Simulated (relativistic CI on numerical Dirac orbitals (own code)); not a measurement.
# Inner-shell lines of Hs75+

Calculated at this level of theory: Dirac-Coulomb-Breit CI, orbitals from a KLI potential per configuration, model QED (radiative potential, 1s self-energy scaled to tabulated hydrogen-like ionisation energies), unscaled Slater integrals (own radial code, finite nucleus).

Configurations in the expansion (outside the closed core 1s2 2s2 3s2 3p6 3d10): 2p6 4s2 4p3, 2p5 4s2 4p3 4d, 2p5 4s2 4p3 5s, 2p5 4s2 4p3 5d, 2p6 4s 4p4, 2p5 4s 4p4 5s. Levels of other configurations are missing.

The table holds the strongest lines. The upper levels have an inner-shell vacancy. Auger decay, open to those above the ionisation limit, is not computed, and radiative decays to configurations outside the model are missing too. Absolute energies can be off by a few tenths of a per cent, so close lines can change order. LS names give the leading component, which can be well under half, for lower levels too. Brackets number the levels in order of energy.

```tsv
λ (Å)	Upper	Lower	A (s⁻¹)	gA (s⁻¹)
0.503431	2p5 4s2 4p3 4d 2D_5/2 [34]	2p6 4s2 4p3 2P°_3/2 [1]	2.37e+15	1.42e+16
0.503367	2p5 4s2 4p3 4d 4P_5/2 [89]	2p6 4s2 4p3 4S°_3/2 [2]	2.68e+15	1.61e+16
0.503364	2p5 4s2 4p3 4d 2F_7/2 [93]	2p6 4s2 4p3 2D°_5/2 [3]	1.17e+15	9.37e+15
0.503318	2p5 4s2 4p3 4d 2F_7/2 [95]	2p6 4s2 4p3 2D°_5/2 [3]	1.19e+15	9.52e+15
0.503189	2p5 4s2 4p3 4d 2D_3/2 [109]	2p6 4s2 4p3 2P°_1/2 [4]	1.51e+15	6.02e+15
0.503166	2p5 4s2 4p3 4d 2D_5/2 [100]	2p6 4s2 4p3 2D°_5/2 [3]	1.07e+15	6.40e+15
0.503125	2p5 4s2 4p3 4d 2P_3/2 [38]	2p6 4s2 4p3 2P°_3/2 [1]	2.32e+15	9.28e+15
0.503096	2p5 4s2 4p3 4d 2D_5/2 [146]	2p6 4s2 4p3 2P°_3/2 [8]	3.12e+15	1.87e+16
0.503094	2p5 4s2 4p3 4d 2P_3/2 [96]	2p6 4s2 4p3 4S°_3/2 [2]	1.34e+15	5.35e+15
0.503069	2p5 4s2 4p3 4d 2P_1/2 [39]	2p6 4s2 4p3 2P°_3/2 [1]	2.53e+15	5.05e+15
0.503039	2p5 4s2 4p3 4d 2D_3/2 [113]	2p6 4s2 4p3 2P°_1/2 [4]	1.50e+15	6.02e+15
0.502999	2p5 4s2 4p3 4d 2F_7/2 [107]	2p6 4s2 4p3 2D°_5/2 [3]	6.25e+14	5.00e+15
0.502929	2p5 4s2 4p3 4d 2D_3/2 [109]	2p6 4s2 4p3 2D°_5/2 [3]	1.15e+15	4.59e+15
0.502797	2p5 4s2 4p3 4d 2D_5/2 [112]	2p6 4s2 4p3 2D°_5/2 [3]	1.00e+15	6.01e+15
0.463629	2p5 4s2 4p3 5d 2P_3/2 [174]	2p6 4s2 4p3 2P°_3/2 [1]	1.25e+15	4.98e+15
0.46345	2p5 4s2 4p3 5d 2F_7/2 [275]	2p6 4s2 4p3 2D°_5/2 [3]	7.19e+14	5.76e+15
0.463404	2p5 4s2 4p3 5d 2D_5/2 [276]	2p6 4s2 4p3 2D°_5/2 [3]	1.11e+15	6.67e+15
0.463384	2p5 4s2 4p3 5d 2P_3/2 [277]	2p6 4s2 4p3 2D°_5/2 [3]	1.39e+15	5.56e+15
0.463057	2p5 4s2 4p3 5d 2F_7/2 [291]	2p6 4s2 4p3 2D°_5/2 [3]	6.60e+14	5.28e+15
0.37316	2p5 4s2 4p3 4d 2D_3/2 [362]	2p6 4s2 4p3 2P°_3/2 [1]	1.91e+15	7.65e+15
0.373123	2p5 4s2 4p3 4d 4P_1/2 [363]	2p6 4s2 4p3 2P°_3/2 [1]	2.52e+15	5.03e+15
0.37312	2p5 4s2 4p3 4d 2D_5/2 [364]	2p6 4s2 4p3 2P°_3/2 [1]	2.47e+15	1.48e+16
0.373083	2p5 4s2 4p3 4d 4P_1/2 [378]	2p6 4s2 4p3 4S°_3/2 [2]	2.38e+15	4.76e+15
0.373075	2p5 4s2 4p3 4d 2D_3/2 [383]	2p6 4s2 4p3 2P°_1/2 [4]	1.67e+15	6.68e+15
0.373049	2p5 4s2 4p3 4d 2D_3/2 [379]	2p6 4s2 4p3 4S°_3/2 [2]	2.24e+15	8.96e+15
0.373038	2p5 4s2 4p3 4d 2F_7/2 [382]	2p6 4s2 4p3 2D°_5/2 [3]	2.37e+15	1.90e+16
0.372981	2p5 4s2 4p3 4d 4G_5/2 [381]	2p6 4s2 4p3 4S°_3/2 [2]	9.21e+14	5.52e+15
0.37287	2p5 4s2 4p3 4d 2D_5/2 [384]	2p6 4s2 4p3 2D°_5/2 [3]	1.31e+15	7.84e+15
0.372852	2p5 4s2 4p3 4d 2P_3/2 [385]	2p6 4s2 4p3 2D°_5/2 [3]	1.47e+15	5.89e+15
0.372768	2p5 4s2 4p3 4d 2D_5/2 [384]	2p6 4s2 4p3 4S°_3/2 [2]	1.10e+15	6.59e+15
0.349924	2p5 4s2 4p3 5d 2D_5/2 [439]	2p6 4s2 4p3 2P°_3/2 [1]	1.16e+15	6.95e+15
0.349901	2p5 4s2 4p3 5d 2F_7/2 [479]	2p6 4s2 4p3 2D°_5/2 [3]	6.02e+14	4.82e+15
0.349895	2p5 4s2 4p3 5d 2D_5/2 [480]	2p6 4s2 4p3 2D°_5/2 [3]	8.06e+14	4.83e+15
0.349859	2p5 4s2 4p3 5d 2F_5/2 [477]	2p6 4s2 4p3 4S°_3/2 [2]	9.32e+14	5.59e+15
0.349642	2p5 4s2 4p3 5d 2F_7/2 [488]	2p6 4s2 4p3 2D°_5/2 [3]	5.77e+14	4.62e+15
```

Timing: the calculation behind this took 2.6 s of wall time on one thread (processor not recorded).
